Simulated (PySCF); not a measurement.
## Bonding in TiCl(NMe2)3

Species: TiCl(NMe2)3, C6H18ClN3Ti (singlet state).
Geometry (PBE0-D3(BJ)/def2-SVP, Å), atoms numbered from 1 in this order:
```xyz
29
C6H18ClN3Ti angstrom
Ti    -0.0640    0.0671    0.7401
Cl    -0.2557    0.2830    2.9914
N      1.7142    0.0921    0.1776
C      2.4011    0.9083   -0.7816
C      2.5536   -0.8308    0.8996
H      3.1886    1.5272   -0.3077
H      1.6924    1.5796   -1.2863
H      2.8965    0.2925   -1.5580
H      1.9609   -1.4044    1.6336
H      3.0436   -1.5586    0.2230
H      3.3483   -0.3103    1.4689
N     -0.9317    1.4509   -0.1606
C     -1.9154    1.4445   -1.2042
C     -0.5825    2.7570    0.3390
H     -2.8730    1.8931   -0.8728
H     -2.1129    0.4145   -1.5336
H     -1.5751    2.0227   -2.0859
H      0.1613    2.6774    1.1512
H     -0.1458    3.3992   -0.4515
H     -1.4587    3.2874    0.7600
N     -0.8083   -1.5359    0.1425
C     -2.1486   -1.7465    0.6303
C     -0.2703   -2.6136   -0.6358
H     -2.8726   -1.8769   -0.1980
H     -2.4824   -0.8833    1.2324
H     -2.2164   -2.6381    1.2840
H      0.7477   -2.3695   -0.9717
H     -0.2283   -3.5592   -0.0595
H     -0.8859   -2.8117   -1.5356
```

Bond orders from the PBE0/pcSseg-1 (pcSseg-2 on Ti) density (PySCF). Isolated species at its PBE0-D3(BJ)/def2-SVP geometry, gas phase.

**Question.** Set the Mayer orders of the bonds between heavy atoms beside their lengths.

**Answer.** 
```
   bond  length (Å)  Mayer order
Ti1–Cl2       2.270        0.888
 Ti1–N3       1.865        0.973
Ti1–N12       1.865        0.972
Ti1–N21       1.866        0.972
  N3–C4       1.435        0.993
  N3–C5       1.441        0.978
N12–C13       1.434        0.993
N12–C14       1.441        0.978
N21–C22       1.442        0.977
N21–C23       1.434        0.993
```

**Question.** And the bonds to hydrogen?

**Answer.** C–H: 0.94 to 0.96 (18 bonds).

**Question.** Sum the orders of all bonds at each heavy atom with more than one neighbour.

**Answer.** Ti1 3.805, N3 2.944, C4 3.858, C5 3.820, N12 2.943, C13 3.859, C14 3.818, N21 2.942, C22 3.818, C23 3.858. Orders between atoms that aren't bonded are not in these sums.

The Mayer order sums products of elements of PS (density times overlap matrix) between the two atoms' basis functions, so it depends on the basis set.

The PBE0/pcSseg-1 Ti:pcSseg-2 NMR shielding run behind this (29 atoms in its input) needed 5 min (wall time) on 2 threads of Intel Xeon at 2.5 GHz, with a peak memory of 2.6 GiB. The host was shared, so the time is rough.
